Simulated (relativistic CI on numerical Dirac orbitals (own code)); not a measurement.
**No51+: computed level list**

Method of calculation: Dirac-Coulomb-Breit CI, KLI orbitals optimised for each configuration, model QED, unscaled Slater integrals (own radial code, finite nucleus).

CI space (outside the closed core [Ar] 3d10): 4s²4p⁶4d¹⁰4f⁵, 4s²4p⁶4d⁹4f⁶, 4s²4p⁶4d¹⁰4f⁴5s, 4s²4p⁵4d¹⁰4f⁶, 4s²4p⁶4d¹⁰4f⁴5p, 4s²4p⁶4d¹⁰4f³5s², 4s4p⁶4d¹⁰4f⁶, 4s²4p⁶4d¹⁰4f³5s5p, 4s²4p⁶4d¹⁰4f⁴5d, 4s²4p⁶4d¹⁰4f³5p², 4s²4p⁶4d¹⁰4f³5s5d, 4p⁶4d¹⁰4f⁷, 4s²4p⁵4d¹⁰4f⁴5s². Levels of other configurations are missing.

| No. | Configuration | Term | J | E (cm⁻¹) | % | Next component (%) | Landé g |
| --- | --- | --- | --- | --- | --- | --- | --- |
| 41 | 4s²4p⁶4d¹⁰4f⁵ | ⁴D° | 7/2 | 474293 | 24 | 22 ²F° | 1.128 |
| 42 | 4s²4p⁶4d¹⁰4f⁵ | ⁴G° | 5/2 | 479122 | 40 | 23 ⁶P° | 1.092 |
| 43 | 4s²4p⁶4d¹⁰4f⁵ | ²H° | 11/2 | 483399 | 37 | 21 ²I° | 0.992 |
| 44 | 4s²4p⁶4d¹⁰4f⁵ | ²D° | 3/2 | 490084 | 28 | 18 ⁴F° | 1.251 |
| 45 | 4s²4p⁶4d¹⁰4f⁵ | ⁴H° | 7/2 | 490212 | 32 | 26 ²G° | 0.896 |
| 46 | 4s²4p⁶4d¹⁰4f⁵ | ²H° | 11/2 | 498479 | 35 | 24 ⁴H° | 1.060 |
| 47 | 4s²4p⁶4d¹⁰4f⁵ | ²G° | 9/2 | 499422 | 25 | 23 ⁴F° | 1.033 |
| 48 | 4s²4p⁶4d¹⁰4f⁵ | ²D° | 5/2 | 502901 | 35 | 28 ⁴F° | 1.202 |
| 49 | 4s²4p⁶4d¹⁰4f⁵ | ⁴G° | 7/2 | 504407 | 28 | 23 ²F° | 1.116 |
| 50 | 4s²4p⁶4d¹⁰4f⁵ | ²I° | 13/2 | 506258 | 30 | 23 ²K° | 1.045 |
| 51 | 4s²4p⁶4d¹⁰4f⁵ | ⁴P° | 1/2 | 535533 | 50 | 35 ⁴D° | 1.419 |
| 52 | 4s²4p⁶4d¹⁰4f⁵ | ⁴D° | 3/2 | 538403 | 31 | 26 ⁴F° | 1.083 |
| 53 | 4s²4p⁶4d¹⁰4f⁵ | ²H° | 9/2 | 543638 | 20 | 19 ⁴I° | 1.015 |
| 54 | 4s²4p⁶4d¹⁰4f⁵ | ⁶P° | 7/2 | 548702 | 36 | 21 ²G° | 1.223 |
| 55 | 4s²4p⁶4d¹⁰4f⁵ | ⁴I° | 13/2 | 549105 | 21 | 18 ⁴H° | 1.097 |
| 56 | 4s²4p⁶4d¹⁰4f⁵ | ²H° | 11/2 | 561321 | 20 | 19 ⁴I° | 1.092 |
| 57 | 4s²4p⁶4d¹⁰4f⁵ | ⁴K° | 17/2 | 566270 | 44 | 31 ²L° | 1.076 |
| 58 | 4s²4p⁶4d¹⁰4f⁵ | ⁶H° | 15/2 | 572311 | 35 | 21 ⁴M° | 1.098 |
| 59 | 4s²4p⁶4d¹⁰4f⁵ | ²H° | 9/2 | 582192 | 29 | 23 ²G° | 1.013 |
| 60 | 4s²4p⁶4d¹⁰4f⁵ | ⁴I° | 11/2 | 586772 | 23 | 19 ⁴H° | 1.054 |
| 61 | 4s²4p⁶4d¹⁰4f⁵ | ⁶H° | 13/2 | 587226 | 24 | 19 ²K° | 1.059 |
| 62 | 4s²4p⁶4d¹⁰4f⁵ | ⁴F° | 5/2 | 595353 | 32 | 30 ⁴G° | 0.936 |
| 63 | 4s²4p⁶4d¹⁰4f⁵ | ⁴K° | 15/2 | 596322 | 28 | 26 ²K° | 1.074 |
| 64 | 4s²4p⁶4d¹⁰4f⁵ | ⁶F° | 7/2 | 597343 | 28 | 27 ⁴H° | 1.046 |
| 65 | 4s²4p⁶4d¹⁰4f⁵ | ²G° | 9/2 | 605229 | 21 | 21 ⁴G° | 1.127 |
| 66 | 4s²4p⁶4d¹⁰4f⁵ | ⁴K° | 17/2 | 606640 | 38 | 30 ⁴M° | 1.062 |
| 67 | 4s²4p⁶4d¹⁰4f⁵ | ⁴M° | 19/2 | 607088 | 61 | 25 ²M° | 1.040 |
| 68 | 4s²4p⁶4d¹⁰4f⁵ | ⁴F° | 7/2 | 609460 | 23 | 23 ⁴D° | 1.130 |
| 69 | 4s²4p⁶4d¹⁰4f⁵ | ⁴D° | 5/2 | 609481 | 32 | 18 ⁴F° | 1.158 |
| 70 | 4s²4p⁶4d¹⁰4f⁵ | ²H° | 11/2 | 612393 | 32 | 29 ⁴H° | 1.097 |
| 71 | 4s²4p⁶4d¹⁰4f⁵ | ²I° | 13/2 | 612780 | 32 | 29 ²K° | 1.053 |
| 72 | 4s²4p⁶4d¹⁰4f⁵ | ⁴D° | 3/2 | 615186 | 32 | 20 ⁶F° | 1.160 |
| 73 | 4s²4p⁶4d¹⁰4f⁵ | ⁴G° | 9/2 | 617845 | 28 | 22 ⁴F° | 1.111 |
| 74 | 4s²4p⁶4d¹⁰4f⁵ | ⁴F° | 5/2 | 618527 | 34 | 18 ⁴D° | 1.050 |
| 75 | 4s²4p⁶4d¹⁰4f⁵ | ⁴M° | 21/2 | 621586 | 52 | 47 ²O° | 1.045 |
| 76 | 4s²4p⁶4d¹⁰4f⁵ | ⁴I° | 9/2 | 622709 | 27 | 24 ⁴G° | 1.048 |
| 77 | 4s²4p⁶4d¹⁰4f⁵ | ⁴L° | 19/2 | 624907 | 51 | 35 ²N° | 1.063 |
| 78 | 4s²4p⁶4d¹⁰4f⁵ | ⁴K° | 15/2 | 625387 | 48 | 16 ²K° | 1.048 |
| 79 | 4s²4p⁶4d¹⁰4f⁵ | ⁴P° | 1/2 | 625741 | 67 | 19 ⁴D° | 1.728 |
| 80 | 4s²4p⁶4d¹⁰4f⁵ | ⁴D° | 3/2 | 632926 | 29 | 22 ²P° | 1.230 |
| 81 | 4s²4p⁶4d¹⁰4f⁵ | ⁴G° | 11/2 | 637862 | 26 | 19 ⁶F° | 1.142 |
| 82 | 4s²4p⁶4d¹⁰4f⁵ | ²M° | 17/2 | 639316 | 41 | 37 ²L° | 1.010 |
| 83 | 4s²4p⁶4d¹⁰4f⁵ | ²K° | 13/2 | 642125 | 38 | 38 ⁴H° | 1.063 |
| 84 | 4s²4p⁶4d¹⁰4f⁵ | ⁴K° | 11/2 | 647259 | 21 | 19 ²H° | 1.042 |
| 85 | 4s²4p⁶4d¹⁰4f⁵ | ⁴G° | 5/2 | 647817 | 23 | 19 ²F° | 1.002 |
| 86 | 4s²4p⁶4d¹⁰4f⁵ | ⁴D° | 1/2 | 648086 | 53 | 28 ²P° | 0.674 |
| 87 | 4s²4p⁶4d¹⁰4f⁵ | ⁴F° | 7/2 | 648615 | 31 | 22 ⁴H° | 1.005 |
| 88 | 4s²4p⁶4d¹⁰4f⁵ | ⁴D° | 7/2 | 654833 | 33 | 23 ⁴F° | 1.156 |
| 89 | 4s²4p⁶4d¹⁰4f⁵ | ²O° | 23/2 | 658212 | 100 |  | 1.035 |
| 90 | 4s²4p⁶4d¹⁰4f⁵ | ²H° | 11/2 | 659329 | 37 | 22 ⁴I° | 1.040 |
| 91 | 4s²4p⁶4d¹⁰4f⁵ | ²F° | 7/2 | 663387 | 34 | 19 ²G° | 1.022 |
| 92 | 4s²4p⁶4d¹⁰4f⁵ | ²L° | 15/2 | 663938 | 41 | 37 ⁴I° | 1.048 |
| 93 | 4s²4p⁶4d¹⁰4f⁵ | ²H° | 9/2 | 664577 | 34 | 25 ⁴F° | 1.062 |
| 94 | 4s²4p⁶4d¹⁰4f⁵ | ²D° | 3/2 | 665738 | 32 | 18 ⁶P° | 1.363 |
| 95 | 4s²4p⁶4d¹⁰4f⁵ | ⁴F° | 5/2 | 667443 | 27 | 16 ²F° | 1.093 |
| 96 | 4s²4p⁶4d¹⁰4f⁵ | ⁴I° | 13/2 | 675797 | 52 | 21 ²I° | 1.070 |
| 97 | 4s²4p⁶4d¹⁰4f⁵ | ²F° | 7/2 | 679744 | 38 | 24 ⁴F° | 1.078 |
| 98 | 4s²4p⁶4d¹⁰4f⁵ | ²G° | 9/2 | 683100 | 37 | 24 ²H° | 1.056 |
| 99 | 4s²4p⁶4d¹⁰4f⁵ | ⁴G° | 5/2 | 684598 | 22 | 20 ²D° | 1.083 |
| 100 | 4s²4p⁶4d¹⁰4f⁵ | ²L° | 17/2 | 689948 | 88 | 5 ⁴L° | 1.047 |
| 101 | 4s²4p⁶4d¹⁰4f⁵ | ²H° | 11/2 | 691728 | 40 | 29 ²I° | 1.031 |
| 102 | 4s²4p⁶4d¹⁰4f⁵ | ²P° | 3/2 | 692106 | 32 | 31 ⁴F° | 1.021 |
| 103 | 4s²4p⁶4d¹⁰4f⁵ | ⁴I° | 9/2 | 695166 | 35 | 18 ⁴G° | 0.968 |
| 104 | 4s²4p⁶4d¹⁰4f⁵ | ⁴H° | 13/2 | 696964 | 38 | 26 ⁴K° | 1.088 |
| 105 | 4s²4p⁶4d¹⁰4f⁵ | ²G° | 7/2 | 697290 | 40 | 25 ²F° | 1.025 |
| 106 | 4s²4p⁶4d¹⁰4f⁵ | ²I° | 11/2 | 698955 | 42 | 18 ⁴G° | 1.025 |
| 107 | 4s²4p⁶4d¹⁰4f⁵ | ²F° | 5/2 | 710709 | 36 | 30 ²D° | 1.062 |
| 108 | 4s²4p⁶4d¹⁰4f⁵ | ²K° | 15/2 | 712367 | 55 | 25 ⁴K° | 1.068 |
| 109 | 4s²4p⁶4d¹⁰4f⁵ | ²H° | 9/2 | 714491 | 30 | 23 ⁴H° | 1.019 |
| 110 | 4s²4p⁶4d¹⁰4f⁵ | ²D° | 3/2 | 716913 | 41 | 21 ⁴F° | 0.912 |

Energies count from the lowest computed level; ° marks odd parity.

The mean weight of the leading LS term, summed over parents, in these 70 levels is 36 %, and that of the leading jj configuration (from the same eigenvectors) 83 %, so jj coupling describes them better and the LS labels are nominal.

At this charge energies of transitions that change n are usually good to better than 1 %, and those within a shell (Δn = 0) to a few per cent.

LS names give the leading component of a level, which can be under half, so a name can repeat, a term be missing and a line seem to break the LS rules.

The run behind this took 14 s (wall time) on one thread (processor not recorded).
